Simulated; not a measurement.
Results at the PBE0-D4/def2-TZVP geometry: LUMO energy (PBE/def2-TZVPP) -0.13 eV; LUMO energy (B3LYP/def2-TZVPP) 0.42 eV; size of the dipole moment (ωB97M-V/def2-TZVPP) 0.60 D.

Each molecule was computed in one conformer, which needn't be the lowest.

**Question.** Which molecule gave them?
A. `[SiH3]NBS`
B. `CC[SiH](O)O`
C. `C[SiH2]C(O)O`
D. `O[Si]([SiH3])([SiH3])S`

**Answer.** C. The others give `CC[SiH](O)O`: -0.13, 0.37, 0.94; `[SiH3]NBS`: -0.83, -0.13, 0.69; `O[Si]([SiH3])([SiH3])S`: -1.51, -0.86, 0.76.

B3LYP here is the variant with VWN-RPA as its local correlation; programs differ in this.

Wall-clock times of runs on species here: PBE0-D4/def2-TZVP vibrational analysis (2 runs), 2.9 to 3.3 min each. They ran on 2 to 4 threads of Arm Neoverse V1 (where recorded). Some shared hosts; development build.
